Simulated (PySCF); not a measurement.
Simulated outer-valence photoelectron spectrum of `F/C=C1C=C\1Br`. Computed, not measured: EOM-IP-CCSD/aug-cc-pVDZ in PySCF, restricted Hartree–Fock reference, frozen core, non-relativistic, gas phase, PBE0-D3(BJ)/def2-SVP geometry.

Each root has a Gaussian of 0.8 eV full width with its one-hole share as area; cross sections and vibrations are left out, and the highest printed point is 100.

(ionisation energy (eV), intensity): (7.2, 1), (7.4, 3), (7.6, 11), (7.8, 28), (8.0, 49), (8.2, 60), (8.4, 52), (8.6, 32), (8.8, 14), (9.0, 4), (9.2, 1), (9.4, 0), (9.6, 0), (9.8, 0), (10.0, 0), (10.2, 2), (10.4, 8), (10.6, 23), (10.8, 48), (11.0, 75), (11.2, 94), (11.4, 100), (11.6, 96), (11.8, 90), (12.0, 82), (12.2, 68), (12.4, 46), (12.6, 28), (12.8, 25), (13.0, 38), (13.2, 57), (13.4, 69), (13.6, 71), (13.8, 72), (14.0, 76), (14.2, 78), (14.4, 77), (14.6, 74), (14.8, 63), (15.0, 51), (15.2, 49), (15.4, 57), (15.6, 58), (15.8, 45), (16.0, 25), (16.2, 10), (16.4, 3), (16.6, 1)

Question: Where are the maxima, and how many lines lie under the curve?

Answer: 4 maxima, at 8.2, 11.4, 14.3 and 15.5 eV, from 8 lines. At this width some lines have no maximum of their own.

Question: List the lines with their holes.

Answer: 
| E (eV) | leading hole (HF orbital) | area | Koopmans (eV) |
| --- | --- | --- | --- |
| 8.22 | HOMO | 0.96 | 8.42 |
| 11.08 | HOMO-1 | 0.96 | 11.94 |
| 11.54 | HOMO-2 | 0.95 | 12.28 |
| 12.12 | HOMO-3 | 0.95 | 13.18 |
| 13.35 | HOMO-5 | 0.94 | 15.33 |
| 14.04 | HOMO-4 | 0.92 | 15.17 |
| 14.66 | HOMO-6 | 0.94 | 16.43 |
| 15.56 | HOMO-7 | 0.92 | 18.32 |

The widest gap, 2.86 eV, lies between 8.22 and 11.08 eV. Only orbitals with −ε under 21 eV, eight at most, were ionised, so the high end of the curve may lack lines.

Cost: the PySCF run behind this (8 atoms in its input) took 12 min on one thread of Arm Neoverse V1, with a peak memory of 3 GiB. The host was shared, so the time is rough.
